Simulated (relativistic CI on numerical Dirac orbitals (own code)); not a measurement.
## Energy levels of Db19+

Method of calculation: Dirac-Coulomb-Breit CI, KLI orbitals optimised for each configuration, QED by a radiative potential, unscaled Slater integrals (own radial code, finite nucleus).

CI space (outside the closed core [Xe] 4f14 5d10): 5f⁶6s², 5f⁸, 5f⁷6s, 5f⁵6s²6p, 5f⁶6s6p, 5f⁵6s²7s, 5f⁵6s²7p, 5f⁵6s²8s, 5f⁴6s²7s², 5f³6s²6p7s², 5f⁴6s6p7s², 5f³6s²7s²7p, 5f³6s²7s²8s. Double excitations out of closed p, d and f shells are left out; levels of such configurations are missing from the list, as are those of other unlisted configurations, and high levels can miss mixing partners.

The lowest level is 5f⁶6s² ⁵D0, with 43 % of that term; Hund's rules for 5f⁶6s² give ⁷F with J = 0, of which the calculation keeps J, while another term leads.

| No. | Configuration | Term | J | E (eV) | % | Next component (%) | Lifetime (s) | jj configuration (%) |
| --- | --- | --- | --- | --- | --- | --- | --- | --- |
| 1 | 5f⁶6s² | ⁵D | 0 | 0.0000 | 43 | 31 ³P |  | 5f5/2^6 (87) |
| 2 | 5f⁶6s² | ⁵D | 1 | 2.4052 | 46 | 41 ⁷F | 2.73e-03 | 5f5/2^5 5f7/2 (86) |
| 3 | 5f⁶6s² | ⁷F | 2 | 4.0910 | 57 | 28 ⁵D | 5.75e-03 | 5f5/2^4 5f7/2^2 (49) |
| 4 | 5f⁶6s² | ⁷F | 3 | 5.2242 | 58 | 13 ⁵D | 1.82e-02 | 5f5/2^4 5f7/2^2 (41) |
| 5 | 5f⁶6s² | ⁵G | 6 | 5.8314 | 21 | 18 ³H |  | 5f5/2^5 5f7/2 (80) |
| 6 | 5f⁶6s² | ⁷F | 4 | 6.0400 | 54 | 14 ⁵G | 5.49e-02 | 5f5/2^4 5f7/2^2 (39) |
| 7 | 5f⁶6s² | ⁷F | 0 | 6.3011 | 60 | 28 ³P | 4.91e-04 | 5f5/2^4 5f7/2^2 (75) |
| 8 | 5f⁶6s² | ⁷F | 5 | 6.4671 | 42 | 23 ⁵G | 2.17e-01 | 5f5/2^4 5f7/2^2 (39) |
| 9 | 5f⁶6s² | ⁷F | 6 | 7.9573 | 29 | 23 ⁵L | 3.26e-03 | 5f5/2^4 5f7/2^2 (70) |
| 10 | 5f⁵6s²6p | ⁵H | 3 | 8.0521 | 34 | 26 ⁷I |  | 5f5/2^5 6p1/2 (79) |
| 11 | 5f⁶6s² | ³F | 2 | 8.0807 | 27 | 15 ⁵G | 9.34e-04 | 5f5/2^4 5f7/2^2 (47) |
| 12 | 5f⁶6s² | ⁷F | 1 | 8.2775 | 39 | 24 ⁵D | 7.37e-04 | 5f5/2^4 5f7/2^2 (56) |
| 13 | 5f⁶6s² | ³G | 3 | 8.6155 | 25 | 18 ⁵H | 1.40e-03 | 5f5/2^5 5f7/2 (45) |
| 14 | 5f⁶6s² | ⁷F | 4 | 9.1537 | 21 | 19 ³H | 1.91e-03 | 5f5/2^5 5f7/2 (38) |
| 15 | 5f⁶6s² | ⁷F | 5 | 9.2835 | 25 | 21 ³I | 1.89e-03 | 5f5/2^4 5f7/2^2 (39) |
| 16 | 5f⁵6s²6p | ⁵G | 2 | 9.4114 | 25 | 17 ³F |  | 5f5/2^5 6p1/2 (54) |
| 17 | 5f⁶6s² | ⁵L | 7 | 9.4536 | 37 | 23 ³K | 2.53e-03 | 5f5/2^4 5f7/2^2 (92) |
| 18 | 5f⁶6s² | ⁵D | 2 | 9.8484 | 32 | 13 ⁵F | 1.63e-03 | 5f5/2^4 5f7/2^2 (43) |
| 19 | 5f⁶6s² | ⁵H | 5 | 10.4693 | 15 | 15 ³H | 2.15e-03 | 5f5/2^4 5f7/2^2 (71) |
| 20 | 5f⁶6s² | ⁵D | 3 | 10.4984 | 22 | 19 ⁵G | 6.94e-03 | 5f5/2^4 5f7/2^2 (66) |
| 21 | 5f⁶6s² | ⁵L | 6 | 10.6057 | 24 | 18 ⁷F | 2.19e-03 | 5f5/2^4 5f7/2^2 (47) |
| 22 | 5f⁶6s² | ⁵L | 8 | 10.6141 | 37 | 17 ³K | 4.35e-02 | 5f5/2^4 5f7/2^2 (78) |
| 23 | 5f⁶6s² | ⁵G | 2 | 10.6288 | 32 | 17 ⁵P | 9.51e-04 | 5f5/2^4 5f7/2^2 (71) |
| 24 | 5f⁶6s² | ⁵H | 4 | 10.7110 | 25 | 20 ⁵G | 4.84e-03 | 5f5/2^4 5f7/2^2 (59) |
| 25 | 5f⁶6s² | ³M | 10 | 10.7774 | 34 | 25 ⁵L |  | 5f5/2^4 5f7/2^2 (90) |
| 26 | 5f⁵6s²6p | ⁷I | 3 | 10.9323 | 16 | 13 ⁵G |  | 5f5/2^4 5f7/2 6p1/2 (61) |
| 27 | 5f⁵6s²6p | ⁷I | 4 | 11.1623 | 35 | 22 ⁵H | 1.44e-03 | 5f5/2^4 5f7/2 6p1/2 (67) |
| 28 | 5f⁶6s² | ⁵L | 9 | 11.3779 | 41 | 24 ³M | 1.33e-01 | 5f5/2^4 5f7/2^2 (68) |
| 29 | 5f⁶6s² | ⁵D | 3 | 11.4323 | 18 | 15 ³D | 9.77e-04 | 5f5/2^4 5f7/2^2 (47) |
| 30 | 5f⁵6s²6p | ⁷G | 2 | 11.4361 | 24 | 23 ⁵G | 4.19e-03 | 5f5/2^4 5f7/2 6p1/2 (75) |

Energies count from the lowest computed level; lifetimes are radiative, by E1, M1, E2, M2, E3 decay to levels of this space only; some are left blank where a channel outside the calculation adds to the decay or the decay crosses a small, uncertain gap. Filled j subshells are mostly left out of the jj labels.

The mean weight of the leading LS term, summed over parents, in these 30 levels is 33 %, and that of the leading jj configuration (from the same eigenvectors) 62 %, so jj coupling describes them better and the LS labels are nominal.

At this charge transitions that keep the count of f electrons are usually good to a few per cent. Terms inside the open d or f shell come out 10 to 20 % too wide with unscaled integrals. Levels that differ in their count of f electrons can be misplaced by several ten thousand cm⁻¹, since the correlation energy of f electrons is missing or only estimated; rates across such gaps can be off by orders of magnitude.

LS names give the leading component of a level, which can be under half, so a name can repeat, a term be missing and a line seem to break the LS rules.

The calculation behind this needed 17 s on one thread of Arm Neoverse V1. The host was shared with other jobs, which can slow a run.
